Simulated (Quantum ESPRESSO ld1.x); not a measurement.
The numbers below are computed, except where a source is named.
Species: Rn2+. Configuration: [Hg] 6p4. Code: ld1.x of Quantum ESPRESSO 7.5. Model: scalar-relativistic Kohn-Sham, LDA (Slater exchange, Perdew-Zunger correlation), spin-polarised, spherical densities, point nucleus; open shells are filled with parallel spins first.

Radial electron density D(r) = 4 pi r^2 rho(r):

r (bohr)   D(r) (e/bohr)   spin D(r)
0.0009134          13.86  -0.0000333
0.001063           17.10  -0.0000398
0.001228           20.79  -0.0000463
0.00143            25.43  -0.0000530
0.001664           30.91  -0.0000586
0.001938           37.33  -0.0000611
0.002238           44.31  -0.0000580
0.002605           52.63  -0.0000439
0.003033           61.87  -0.0000106
0.003502           71.30   0.0000501
0.004077           81.71    0.000164
0.004747           92.13    0.000358
0.005482           101.5    0.000656
0.006382           110.2     0.00115
0.007429           116.8     0.00192
0.008649           120.8     0.00307
0.009988           121.7     0.00465
0.01163            119.8     0.00699
0.01354            115.6      0.0102
0.01563            111.0      0.0140
0.0182             107.8      0.0189
0.02119            108.6      0.0243
0.02447            114.9      0.0292
0.02849            127.2      0.0327
0.03316            143.1      0.0331
0.03861            157.7      0.0287
0.04459            165.1      0.0200
0.0519             162.6     0.00791
0.06043            150.9    -0.00203
0.06978            137.5    -0.00301
0.08124            130.2     0.00970
0.09458            135.3      0.0339
0.1092             147.8      0.0552
0.1272             156.7      0.0584
0.148              149.2      0.0351
0.1723             125.5     0.00420
0.199              101.8     0.00175
0.2317             91.55      0.0454
0.2697             98.55       0.103
0.3115             107.7       0.113
0.3626             103.9      0.0558
0.4222             83.63    -0.00161
0.4876             59.75      0.0351
0.5676             41.69       0.174
0.6608             33.77       0.286
0.7692             30.54       0.237
0.8884             26.63      0.0712
1.034              20.50     -0.0315
1.204              14.28       0.131
1.39               9.903       0.524
1.619              7.038       0.985
1.884              5.198        1.25
2.176              3.773        1.20
2.534              2.412       0.906
2.95               1.309       0.540
3.434             0.5804       0.251
3.966             0.2163      0.0951
4.617            0.05867      0.0256
5.374            0.01170     0.00495
6.207           0.001836    0.000740
7.226          0.0001759   0.0000659

D(r) has 4 maxima, at r = 0.00975, 0.0464, 0.129, 0.327 bohr, and minima at 0.0192, 0.0826, 0.232 bohr, inside which lie 1.87, 10.93, 30.03 electrons.

The calculation behind this needed 0.91 s of wall time on one thread (processor not recorded).
